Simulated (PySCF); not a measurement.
BiI₂ (SMILES [I][Bi][I]), doublet, geometry from GFN2-xTB (such geometries of metal compounds can be far from the true shape) (the spin is typed, not shown lowest) (core potentials on Bi, I); HF/def2-SVP, IEF-PCM(water) run with PySCF.

Input for PySCF:
```python
from pyscf import gto, scf, solvent

mol = gto.M(
    atom='''
Bi    0.796525    0.509743    0.434113
I    -0.895123    1.177838   -1.693606
I    -0.352265   -1.976115    1.013769
''',
    basis='def2-svp',
    ecp={'Bi': 'def2-svp', 'I': 'def2-svp'},
    charge=0,
    spin=1,
    verbose=4,
)

mf = scf.UHF(mol)
mf = mf.PCM()
mf.with_solvent.method = 'IEF-PCM'
mf.with_solvent.eps = 78.3553
mf.kernel()
```

Task: What does PySCF print? Leave out banner, timings and long lists.

Result: 
```
PySCF version 2.14.0

[INPUT] verbose = 4
[INPUT] num. atoms = 3
[INPUT] num. electrons = 73
[INPUT] charge = 0
[INPUT] spin (= nelec alpha-beta = 2S) = 1
[INPUT] symmetry False subgroup None
[INPUT] Mole.unit = angstrom
[INPUT] Symbol           X                Y                Z      unit          X                Y                Z       unit  Magmom
[INPUT]  1 Bi     0.796525000000   0.509743000000   0.434113000000 AA    1.505214101369   0.963274663914   0.820354677113 Bohr   0.0
[INPUT]  2 I     -0.895123000000   1.177838000000  -1.693606000000 AA   -1.691537317799   2.225791239105  -3.200451502920 Bohr   0.0
[INPUT]  3 I     -0.352265000000  -1.976115000000   1.013769000000 AA   -0.665684373270  -3.734316140645   1.915745763574 Bohr   0.0

nuclear repulsion = 296.30589627585
number of shells = 30
number of NR pGTOs = 183
number of NR cGTOs = 78
basis = def2-svp
ecp = {'Bi': 'def2-svp', 'I': 'def2-svp'}

******** <class 'pyscf.solvent._attach_solvent.PCMUHF'> ********
method = PCMUHF
initial guess = minao
damping factor = 0
level_shift factor = 0
DIIS = <class 'pyscf.scf.diis.CDIIS'>
diis_start_cycle = 1
diis_space = 8
diis_damp = 0
SCF conv_tol = 1e-09
SCF conv_tol_grad = None
SCF max_cycles = 50
direct_scf = True
direct_scf_tol = 1e-13
number electrons alpha = 37  beta = 36
******** <class 'pyscf.solvent.pcm.PCM'> (In testing) ********

WARN: PCM is an experimental feature. It is still in testing.
Features and APIs may be changed in the future.

lebedev_order = 29 (302 grids per sphere)
eps = 78.3553
frozen = False
Set gradient conv threshold to 3.16228e-05
PCM E_diel = -1.94946320417191
Solvent Energy = -1.94946320417191
init E= -716.654986737594

PCM E_diel = -0.0604031956961167
Solvent Energy = -0.0604031956961167
cycle= 1 E= -805.064428394971  delta_E= -88.4  |g|= 2.22  |ddm|= 11.6
PCM E_diel = -0.00669941159726254
Solvent Energy = -0.00669941159726254
cycle= 2 E= -806.769927681066  delta_E= -1.71  |g|= 0.809  |ddm|= 5.13
PCM E_diel = -0.0183608730020287
Solvent Energy = -0.0183608730020287
cycle= 3 E= -806.964730042777  delta_E= -0.195  |g|= 0.064  |ddm|= 0.951
PCM E_diel = -0.0162611902781229
Solvent Energy = -0.0162611902781229
cycle= 4 E= -806.967142524953  delta_E= -0.00241  |g|= 0.017  |ddm|= 0.138
PCM E_diel = -0.0165784666516543
Solvent Energy = -0.0165784666516543
cycle= 5 E= -806.96744240004  delta_E= -0.0003  |g|= 0.00589  |ddm|= 0.0421
PCM E_diel = -0.0162630502867067
Solvent Energy = -0.0162630502867067
cycle= 6 E= -806.967541024345  delta_E= -9.86e-05  |g|= 0.00235  |ddm|= 0.0268
PCM E_diel = -0.0161471684695713
Solvent Energy = -0.0161471684695713
cycle= 7 E= -806.967561855985  delta_E= -2.08e-05  |g|= 0.00134  |ddm|= 0.0115
PCM E_diel = -0.0160437901190781
Solvent Energy = -0.0160437901190781
cycle= 8 E= -806.96757208841  delta_E= -1.02e-05  |g|= 0.000755  |ddm|= 0.00961
PCM E_diel = -0.0160197819385105
Solvent Energy = -0.0160197819385105
cycle= 9 E= -806.967576326137  delta_E= -4.24e-06  |g|= 0.000371  |ddm|= 0.00714
PCM E_diel = -0.016027984773986
Solvent Energy = -0.016027984773986
cycle= 10 E= -806.967577434788  delta_E= -1.11e-06  |g|= 0.000105  |ddm|= 0.00465
PCM E_diel = -0.0160328822207763
Solvent Energy = -0.0160328822207763
cycle= 11 E= -806.967577500417  delta_E= -6.56e-08  |g|= 2.34e-05  |ddm|= 0.00124
PCM E_diel = -0.0160330049630175
Solvent Energy = -0.0160330049630175
cycle= 12 E= -806.967577502028  delta_E= -1.61e-09  |g|= 8.05e-06  |ddm|= 0.000149
PCM E_diel = -0.016032712904001
Solvent Energy = -0.016032712904001
cycle= 13 E= -806.967577502201  delta_E= -1.73e-10  |g|= 2.5e-06  |ddm|= 4.26e-05
PCM E_diel = -0.016032606279183
Solvent Energy = -0.016032606279183
Extra cycle  E= -806.967577502216  delta_E= -1.46e-11  |g|= 1.36e-06  |ddm|= 7.01e-06
converged SCF energy = -806.967577502216  <S^2> = 0.76367865  2S+1 = 2.0136322
```
